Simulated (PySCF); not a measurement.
Unrelated species, one level of theory. Computed, not measured: TDDFT CAM-B3LYP/def2-SVPD, vertical, gas phase, core orbitals frozen in the response (PySCF). Geometries: GFN2-xTB; one conformer of each isolated species. Triplets are in the Tamm–Dancoff approximation. 'Strongest' means the level of largest summed f among the lowest 8 singlets; it needn't be the same kind of state in each.

Question: Rank by computed LUMO energy, lowest first.
A. `CC[Si@@H]1CC[SiH2]O1`
B. `C=C[SiH2][SiH2]COC`
C. `FCC#CCC(F)(F)F`
D. `C1CNC1`
E. `[SiH2]([SiH2]CCC=C)O`
F. `O=S(=O)(O)O`
G. `CC[C@H]1C[SiH2]O[SiH2]1`
H. `[SiH3]C[SiH2]C1COC1`

Answer: F (0.12 eV), E (0.45 eV), B (0.59 eV), C (0.76 eV), H (0.92 eV), G (1.06 eV), A (1.19 eV), D (1.51 eV).

| SMILES | LUMO (eV) | α (au) | f (strongest) | HOMO (eV) | T1 (eV) | S1 (eV) | S1 mainly |
| --- | --- | --- | --- | --- | --- | --- | --- |
| O=S(=O)(O)O | 0.12 | 34.9 | 0.07 | -11.27 | 7.99 | 8.23 | H→L (91%) |
| C=CCC[SiH2][SiH2]O | 0.45 | 108.7 | 0.34 | -8.69 | 4.50 | 6.56 | H-1→L (81%) |
| C=C[SiH2][SiH2]COC | 0.59 | 109.9 | 0.18 | -8.79 | 4.24 | 6.47 | H→L (64%) |
| FCC#CCC(F)(F)F | 0.76 | 62.6 | 0.04 | -9.60 | 5.28 | 5.94 | H→L (75%) |
| [SiH3]C[SiH2]C1COC1 | 0.92 | 101.4 | 0.05 | -8.60 | 6.50 | 6.77 | H→L+1 (32%) |
| CC[C@H]1C[SiH2]O[SiH2]1 | 1.06 | 96.3 | 0.05 | -9.31 | 6.85 | 7.16 | H→L (83%) |
| CC[Si@@H]1CC[SiH2]O1 | 1.19 | 96.0 | 0.06 | -9.28 | 7.01 | 7.31 | H-1→L (35%) |
| C1CNC1 | 1.51 | 42.9 | 0.09 | -7.79 | 5.71 | 5.98 | H→L (77%) |

H and L stand for HOMO and LUMO.

- `O=S(=O)(O)O`: Löwdin shares by element: HOMO oxygen 89% or more, sulfur 5%; LUMO sulfur 41%, oxygen 28% or more, hydrogen 9% or more (atoms not listed hold the other 22%).
- `C=CCC[SiH2][SiH2]O`: Löwdin shares by element: HOMO carbon 83% (atoms not listed hold the other 17%); LUMO silicon 40%, oxygen 22%, hydrogen 10% or more (atoms not listed hold the other 28%).
- `C=C[SiH2][SiH2]COC`: Löwdin shares by element: HOMO carbon 46% or more, silicon 29% (atoms not listed hold the other 26%); LUMO carbon 52% or more, silicon 24% (atoms not listed hold the other 24%).
- `FCC#CCC(F)(F)F`: Löwdin shares by element: HOMO carbon 87% or more; LUMO carbon 55% or more, fluorine 10% or more (atoms not listed hold the other 35%).
- `[SiH3]C[SiH2]C1COC1`: Löwdin shares by element: HOMO oxygen 48%, carbon 20% or more, hydrogen 6% or more (atoms not listed hold the other 27%); LUMO silicon 38%, carbon 11% or more, hydrogen 8% or more (atoms not listed hold the other 43%).
- `CC[C@H]1C[SiH2]O[SiH2]1`: Löwdin shares by element: HOMO carbon 37% or more, silicon 18% or more, oxygen 8% (atoms not listed hold the other 36%); LUMO silicon 43%, oxygen 11%, hydrogen 7% or more (atoms not listed hold the other 38%).
- `CC[Si@@H]1CC[SiH2]O1`: Löwdin shares by element: HOMO carbon 50% or more, silicon 15% or more (atoms not listed hold the other 34%); LUMO silicon 36%, carbon 15% or more (atoms not listed hold the other 50%).
- `C1CNC1`: Löwdin shares by element: HOMO nitrogen 58%, carbon 20% or more, hydrogen 5% or more (atoms not listed hold the other 17%); LUMO carbon 47%, hydrogen 10% or more (atoms not listed hold the other 43%).

Timing: 8 timed runs behind this (TDDFT CAM-B3LYP/def2-SVPD; inputs of 7 to 19 atoms) needed 10 s to 2.2 min of wall time each (median 90 s), on one thread of various Arm Neoverse processors (where recorded). Some hosts were shared with other jobs.
